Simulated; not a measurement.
Reactions of C2H7AlBF, SMILES `[CH3][AlH][B](C)F`.

Computed with an electronic-structure code on PBE0-D4/def2-TZVP structures; ΔE is electronic, products minus reactants. CCSD(T)/CBS is the MP2 limit (def2-TZVPP, def2-QZVPP) plus CCSD(T) − MP2 in def2-TZVPP, frozen cores. This one scheme is used for every species. DFT in def2-TZVPP. B3LYP here is the variant with VWN-RPA as its local correlation; programs differ in this. def2 core potentials past Kr. For Ge, I, Se, Sn, Te outer-core shells are correlated without core-valence functions, which leaves a few kJ/mol of doubt a bond. Scalar relativity is left out up to krypton. One conformer a species, not always the lowest.

| reaction | B3LYP-D4 (kJ/mol) | ωB97X-V (kJ/mol) |
| --- | --- | --- |
| `[CH3][AlH][B](C)F` + `C=CC[SiH2]F` → `C=CCB(C)F` + `[CH3][AlH][SiH2]F` | -40 | -40 |
| `[CH3][AlH][B](C)F` + `N=CBO` → `CB(F)BC=N` + `[CH3][AlH][OH]` | -7 | -2 |
| `[CH3][AlH][B](C)F` + `ClC[SiH2][SeH]` → `CB(F)CCl` + `[CH3][AlH][SiH2][SeH]` | -61 | -61 |
| `[CH3][AlH][B](C)F` + `[GeH3][I]` → `C[B](F)[GeH3]` + `[CH3][AlH][I]` | -109 | -110 |
| `[CH3][AlH][B](C)F` + `CO[SiH](O)F` → `CO[SiH](F)OC` + `C[B](F)[AlH2]` | 91 | 91 |
| `[CH3][AlH][B](C)F` + `B[CH2][SnH3]` → `BCB(C)F` + `[CH3][AlH][SnH3]` | -102 | -102 |
| `[CH3][AlH][B](C)F` + `C=C(C)[SiH2]F` → `[CH3][AlH][SiH2]F` + `C=C(C)B(C)F` | -53 | -53 |
| `[CH3][AlH][B](C)F` + `NC(=O)S` → `CB(N)F` + `[CH3][AlH][C](=O)S` | -161 | -151 |
| `[CH3][AlH][B](C)F` + GeH₄ → `C[B](F)[GeH3]` + `[CH3][AlH2]` | -28 | -28 |
| `[CH3][AlH][B](C)F` + `ClC[TeH]` → `[CH3][AlH][TeH]` + `CB(F)CCl` | -222 | -224 |

(1) Give the CCSD(T)/CBS values in the same order. (An estimate is asked.)

Largest T1 diagnostic: 0.016, for `[CH3][AlH][C](=O)S`.

## Answers

(1) The calculation gave: -39, -4, -60, -117, 100, -98, -52, -167, -30, -225 kJ/mol.

Wall times of runs on species here (5 to 14 atoms): PBE0-D4/def2-TZVPP single point (28 runs), 0.7 to 4.6 s each on 2 to 4 threads, plus one NVIDIA H100 GPU for one of the runs; CCSD(T)/def2-QZVPP single point (2 runs), 33 s to 6.2 min each on 2 threads. They ran on various AMD EPYC, Arm Neoverse and Intel Xeon processors (where recorded). Some hosts and some GPUs were shared with other jobs. The program was a development build.
